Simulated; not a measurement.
Species: Th V. Configuration: [Xe] 4f14 5d10 6s1 6p6 6d1 (not the ground configuration). All-electron calculation, Dirac Kohn-Sham, LDA (Slater exchange, Perdew-Wang correlation), spin-unpolarised, spherical densities, finite nucleus; open shells are shared between the two j in proportion to 2j + 1; Fermi nuclear charge, rms radius 5.7848 fm. Program: a radial shooting solver on a logarithmic mesh with Libxc functionals.

Unscreened Slater integrals over Kohn-Sham orbitals (hartree). Large and small components are both included. Empty in this configuration: 5f5/2.

| integral | value |
|---|---|
| F0(6d5/2,6d5/2) | 0.37281 |
| F2(6d5/2,6d5/2) | 0.20398 |
| F4(6d5/2,6d5/2) | 0.13941 |
| F0(6d5/2,6d3/2) | 0.37769 |
| F2(6d5/2,6d3/2) | 0.20638 |
| G2(6d5/2,6d3/2) | 0.20599 |
| G4(6d5/2,6d3/2) | 0.14076 |
| F0(6d5/2,6p3/2) | 0.41583 |
| F2(6d5/2,6p3/2) | 0.21108 |
| G1(6d5/2,6p3/2) | 0.23743 |
| G3(6d5/2,6p3/2) | 0.15144 |
| F0(6d5/2,6p1/2) | 0.42794 |
| G3(6d5/2,6p1/2) | 0.12411 |
| F0(6d5/2,5f5/2) | 0.44137 |
| F2(6d5/2,5f5/2) | 0.16948 |
| F4(6d5/2,5f5/2) | 0.095976 |
| G1(6d5/2,5f5/2) | 0.099547 |
| G3(6d5/2,5f5/2) | 0.078439 |
| G5(6d5/2,5f5/2) | 0.060357 |
| F0(6d3/2,6d3/2) | 0.38286 |
| F2(6d3/2,6d3/2) | 0.20931 |
| F0(6d3/2,6p3/2) | 0.42356 |
| F2(6d3/2,6p3/2) | 0.21841 |
| G1(6d3/2,6p3/2) | 0.25400 |
| G3(6d3/2,6p3/2) | 0.16145 |
| F0(6d3/2,6p1/2) | 0.43666 |
| G1(6d3/2,6p1/2) | 0.21052 |
| F0(6d3/2,5f5/2) | 0.45101 |
| F2(6d3/2,5f5/2) | 0.17735 |
| G1(6d3/2,5f5/2) | 0.11053 |
| G3(6d3/2,5f5/2) | 0.085417 |
| F0(6p3/2,6p3/2) | 0.48891 |
| F2(6p3/2,6p3/2) | 0.26933 |
| F0(6p3/2,6p1/2) | 0.51300 |
| G2(6p3/2,6p1/2) | 0.26885 |
| F0(6p3/2,5f5/2) | 0.54093 |
| F2(6p3/2,5f5/2) | 0.25166 |
| G2(6p3/2,5f5/2) | 0.17270 |
| G4(6p3/2,5f5/2) | 0.12824 |
| F0(6p1/2,6p1/2) | 0.54320 |
| F0(6p1/2,5f5/2) | 0.58075 |
| G2(6p1/2,5f5/2) | 0.21821 |
| F0(5f5/2,5f5/2) | 0.64608 |
| F2(5f5/2,5f5/2) | 0.32528 |
| F4(5f5/2,5f5/2) | 0.21243 |

The calculation behind this took 0.26 s on one thread of Arm Neoverse N1. The host was shared with other jobs.
